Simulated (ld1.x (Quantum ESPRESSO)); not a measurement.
# Pseudopotential generation for selenium (Se): PAW, LDA (PZ), scalar-relativistic.

```json
{
  "Element": "selenium",
  "Generator": "ld1.x (Quantum ESPRESSO) 7.5",
  "Type": "PAW",
  "Functional": "LDA (PZ)",
  "Relativity": "scalar-relativistic",
  "Frozen core": "[Ar] 3d10",
  "Valence charge": "6",
  "Reference configuration": "4s2 4p4",
  "Partial waves": "4s (bound): rcut 1.55, rcutus 1.75 bohr; 4s channel at -0.7 Ry: rcut 1.55, rcutus 1.75 bohr; 4p (bound): rcut 1.75, rcutus 2.05 bohr; 4p channel at 0.35 Ry: rcut 1.75, rcutus 2.05 bohr; 4d channel at 0.05 Ry: rcut 1.25, rcutus 1.75 bohr",
  "Local potential": "all-electron potential smoothed inside 1.65 bohr (lloc = -2)",
  "Core correction": "Bessel-smoothed model core inside 1.05 bohr",
  "Augmentation charge": "BG, radius 0.90 bohr"
}
```

All-electron outer shells of the reference configuration (LDA (PZ), scalar-relativistic, ld1.x):

| shell | level (eV) | outermost node (bohr) | outermost maximum (bohr) |
| --- | --- | --- | --- |
| 3p | -152.70 | 0.21 | 0.50 |
| 3d | -53.39 | – | 0.45 |
| 4s | -17.49 | 0.70 | 1.51 |
| 4p | -6.66 | 0.74 | 1.80 |

Question: Does this generation succeed?

Answer: No. ld1.x (Quantum ESPRESSO) 7.5 stopped with "new_paw_hamiltonian: negative rho": the spherical valence density built from the smooth waves and the augmentation charge turned negative at some radius.

The run behind this lasted 0.24 s of wall time on one thread (processor not recorded).
